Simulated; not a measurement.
Molecule: C$_{7}$H$_{15}$, net charge 0, doublet state. 
Coordinates optimised at B3LYP-D3(BJ)/def2-TZVP:
```
C
H 1 1.1016
C 1 1.4929 2 107.62
H 3 1.0838 1 118.86 2 -134.96
C 3 1.4855 4 118.73 1 171.21
H 5 1.0917 3 111.78 4 30.15
H 5 1.0949 6 108.18 3 -123.13
H 5 1.1011 6 106.55 7 -113.77
C 1 1.5355 2 107.35 3 -119.60
H 9 1.0935 1 107.77 2 63.22
H 9 1.0940 10 105.87 1 -116.78
C 9 1.5256 10 109.25 11 -118.01
H 12 1.0913 9 111.96 10 173.37
H 12 1.0915 13 107.42 9 122.00
H 12 1.0930 13 107.58 14 115.66
C 1 1.5512 2 105.26 3 119.43
H 16 1.0928 1 108.99 2 54.59
H 16 1.0929 17 105.86 1 116.04
C 16 1.5259 17 109.80 18 117.90
H 19 1.0914 16 110.86 17 -60.64
H 19 1.0914 20 107.46 16 -122.39
H 19 1.0920 20 107.86 21 -115.70
```
Charge 0, spin multiplicity 2.

Total electronic energies in hartree. Cores are frozen in the correlated levels unless marked. UHF or UKS for open shells. No spin-orbit coupling. Non-relativistic. CBS marks a two-point X^-3 extrapolation of the correlation energy; Hartree-Fock from the larger set. The bracket is a focal-point correction in the basis named.

```
level                                                     program  energy (Eh)
-------------------------------------------------  --------------  -----------
HF/6-31G*                                                 unnamed   -273.76869
SVWN5/def2-TZVPD                                          unnamed          ___
PBE-D4/def2-TZVPD                                 unnamed + dftd4   -275.43641
revPBE-D3(BJ)/def2-TZVPD                          unnamed + dftd3   -275.77602
revPBE-D4/def2-TZVPD                              unnamed + dftd4          ___
r2SCAN-D3(BJ)/def2-TZVPD                          unnamed + dftd3   -275.65302
B3LYP-D3(BJ)/def2-TZVPD                           unnamed + dftd3   -275.86712
PBE0/STO-3G                                               unnamed   -272.13415
PBE0-D4/def2-TZVP                                 unnamed + dftd4   -275.49131
PBE0/def2-TZVPD                                           unnamed   -275.47684
BHLYP-D4/def2-TZVPD                               unnamed + dftd4   -275.66134
r2SCANh-D4/def2-TZVPD                             unnamed + dftd4   -275.64502
r2SCANh/def2-TZVPD                                        unnamed   -275.63978
CAM-B3LYP-D3(BJ)/def2-TZVPD                       unnamed + dftd3   -275.66865
LC-wPBE-D3(BJ)/def2-TZVPD                         unnamed + dftd3   -275.67493
LC-wPBE-D4/def2-TZVPD                             unnamed + dftd4   -275.67702
B2GP-PLYP-D4/def2-TZVPD                           unnamed + dftd4          ___
B2GP-PLYP/def2-TZVPD                                      unnamed   -275.48216
B2PLYP/def2-TZVPD                                         unnamed   -275.53734
CCSD/STO-3G                                               unnamed   -271.02273
CCSD(T)/STO-3G                                            unnamed   -271.02569
CCSD(T)/cc-pVTZ                                           unnamed   -275.20506
RI-MP2/CBS(cc-pVTZ,cc-pVQZ)+[CCSD(T)-MP2]/cc-pVTZ         unnamed    -275.3496
```

Q: Some entries are withheld; supply them.

A: 
- SVWN5/def2-TZVPD, energy (Eh): -273.19244
- revPBE-D4/def2-TZVPD, energy (Eh): -275.78643
- B2GP-PLYP-D4/def2-TZVPD, energy (Eh): -275.48986
